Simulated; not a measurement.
Ideal-gas functions of F2H4SSi2, SMILES `F[SiH2][SiH](F)S` at 400 K and 1 bar, from a frequency run at PBE0-D4/def2-TZVP.

Molar mass 130.27 g/mol, point group C1 (symmetry number 1), electronic degeneracy 1, moments of inertia 173.335, 312.36, 414.994 u Å². Harmonic wavenumbers (cm⁻¹, unscaled): 46, 89, 139, 221, 265, 288, 404, 498, 540, 663, 725, 810, 842, 849, 878, 896, 942, 2223, 2237, 2239, 2699.

Use S(trans) = R[1.5 ln M + 2.5 ln T − 1.1517]; rotational temperatures θ = 24.2544 K / I; S(rot) = R[ln(√π/σ · √(T³/θAθBθC)) + 1.5]; for each mode x = 1.438777 ν̃/T, S = R[x/(eˣ − 1) − ln(1 − e⁻ˣ)] and H = RT x/(eˣ − 1); 1 cm⁻¹ = 0.0119627 kJ/mol; R = 8.31446 J/(mol·K).

**Question.** By hand: the entropy, in J/(mol·K).

**Answer.** Translation 175.7. Rotation: θ = 0.1399, 0.0776, 0.0584 K, giving 122.6. Vibration, mode by mode: 23.28, 17.82, 14.16, 10.44, 9.02, 8.38, 5.90, 4.50, 3.99, 2.82, 2.36, 1.85, 1.69, 1.66, 1.53, 1.45, 1.27, 0.03, 0.02, 0.02, 0.01, in all 112.2. Electronic 0.0. Sum 410.5 J/(mol·K).

**Question.** By hand: H − E and G − E in kJ/mol, counted from the electronic energy.

**Answer.** Zero-point energy ½ × 18493 × 0.0119627 = 110.6; thermal vibration 22.7; translation, rotation and pV give 4 RT = 13.3. H − E = 146.6 kJ/mol, and G − E = 146.6 − 400 × 410.5/1000 = -17.6 kJ/mol.

Vibration gives 27 % of the entropy, 55.3 J/(mol·K) of it from the modes under 150 cm⁻¹: soft modes count most, and the harmonic formula is weakest for them. The sum counts one conformer and one mirror image; others add a mixing term.

Wall times of runs on this molecule (9 atoms): PBE0-D4/def2-TZVP relaxation, 38 s; PBE0-D4/def2-TZVP vibrational analysis, 2.1 min. They ran on 4 threads of Arm Neoverse V1. The hosts were shared, and the program was a development build.
